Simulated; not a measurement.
Reactions of `[AlH2][SiH2][SiH2]Cl`.

Isolated molecules relaxed with PBE0-D4/def2-TZVP; ΔE leaves out vibrations. CCSD(T)/CBS is the MP2 limit (def2-TZVPP, def2-QZVPP) plus CCSD(T) − MP2 in def2-TZVPP, frozen cores. This one scheme is used for every species. Functionals use def2-TZVPP. Each species was taken in one conformer, which may not be the lowest. Close contacts that the SMILES don't draw, and that count in the energies: Cl···Al 2.53 Å in `[AlH2][SiH2][SiH2]Cl`; Al···F 1.96 Å in `[F][AlH][SiH2][SiH2][AlH2]`.

| reaction | CCSD(T)/CBS(def2) (kJ/mol) |
| --- | --- |
| `[AlH2][SiH2][SiH2]Cl` + `[F][AlH2]` → `[F][AlH][SiH2][SiH2][AlH2]` + HCl | ? |
| `[AlH2][SiH2][SiH2]Cl` + `O[SiH2]S` → `O[SiH2]S[SiH2]Cl` + `[AlH2][SiH3]` | -36 |
| `[AlH2][SiH2][SiH2]Cl` + `SS` → `SS[SiH2]Cl` + `[AlH2][SiH3]` | -31 |
| `[AlH2][SiH2][SiH2]Cl` + disilane → `[AlH2][SiH2][SiH3]` + `[SiH3][SiH2]Cl` | 24 |
| `[AlH2][SiH2][SiH2]Cl` + H₂ → `[AlH2][SiH2][SiH3]` + HCl | 95 |
| `[AlH2][SiH2][SiH2]Cl` + `F[Si](S)(Cl)Cl` → `F[Si](Cl)(Cl)S[SiH2]Cl` + `[AlH2][SiH3]` | -33 |
| `[AlH2][SiH2][SiH2]Cl` + H₂ → `[SiH3][SiH2]Cl` + `[AlH3]` | ? |
| `[AlH2][SiH2][SiH2]Cl` + `F[Si](F)(S)Cl` → `F[Si](F)(Cl)S[SiH2]Cl` + `[AlH2][SiH3]` | -31 |
| `[AlH2][SiH2][SiH2]Cl` + `CO[SiH]([SiH3])Cl` → `CO[SiH2][SiH2]Cl` + `[AlH2][SiH]([SiH3])Cl` | 52 |
| `[AlH2][SiH2][SiH2]Cl` → `[AlH2][SiH2]Cl` + `[SiH2]` | ? |

Problem. Fill in the missing values. (Estimate.)

Solution. The calculation gave: `[AlH2][SiH2][SiH2]Cl` + `[F][AlH2]` → `[F][AlH][SiH2][SiH2][AlH2]` + HCl: +42.1 kJ/mol; `[AlH2][SiH2][SiH2]Cl` + H₂ → `[SiH3][SiH2]Cl` + `[AlH3]`: +21.2 kJ/mol; `[AlH2][SiH2][SiH2]Cl` → `[AlH2][SiH2]Cl` + `[SiH2]`: +273.9 kJ/mol.

Largest T1 diagnostic: 0.014, for `[SiH2]`.

Wall-clock times of runs on species here (2 to 12 atoms): PBE0-D4/def2-TZVPP single point (23 runs), 0.05 to 9 s each on 2 to 4 threads, plus one NVIDIA H100 GPU for 2 of the runs; PBE0-D4/def2-TZVP vibrational analysis (19 runs), 0.15 s to 4.3 min each on 2 to 4 threads. They ran on various AMD EPYC, Arm Neoverse and Intel Xeon processors (where recorded). Some hosts and some GPUs were shared, so the times are rough. The program was a development build.
